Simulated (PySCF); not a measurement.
A fit for the 15N shielding

GIAO PBE0/pcSseg-1 on GFN2-xTB geometries (PySCF, gas phase, non-relativistic):

| SMILES | HOMO–LUMO gap (eV) | σ(N) (ppm) |
| --- | --- | --- |
| CN(C1CCC1)[SiH](P)P | 6.43 | 227.2 |
| CN(C)[SiH](P)P | 6.71 | 241.0 |
| CCCN(C)[SiH](P)P | 6.40 | 231.0 |
| CC(C)N(C)[SiH](P)P | 6.43 | 230.5 |
| CN[SiH](P)P | 6.67 | 250.3 |
| CCN(C)[SiH](P)P | 6.43 | 232.3 |
| CN(C1CC1)[SiH](P)P | 6.47 | 232.3 |
| C=CN(C)[SiH](P)P | 5.86 | 189.0 |

Task: Fit σ(N) as a line in the HOMO–LUMO gap. How well does it hold?

Result: σ = -205.7 + 67.7 x, with x in eV; correlation +0.98, rms deviation 3.6 ppm, largest 7.5 ppm at `CN(C)[SiH](P)P`. A larger gap weakens the paramagnetic term, which raises σ.

Task: A further member, `C=CCN(C)[SiH](P)P`, has x = 6.59. What does the line predict, and what does the calculation give?

Result: The line gives 240.4 ppm; the calculation 244.8 ppm, a difference of 4.4 ppm, within the usual scatter of the fit.

Cost: 9 timed runs behind this (PBE0/pcSseg-1 NMR shielding; inputs of 14 to 24 atoms) took 32 to 89 s of wall time each (median 55 s), on one thread of various Arm Neoverse and Intel Xeon processors. The hosts were shared with other jobs, which can slow a run.
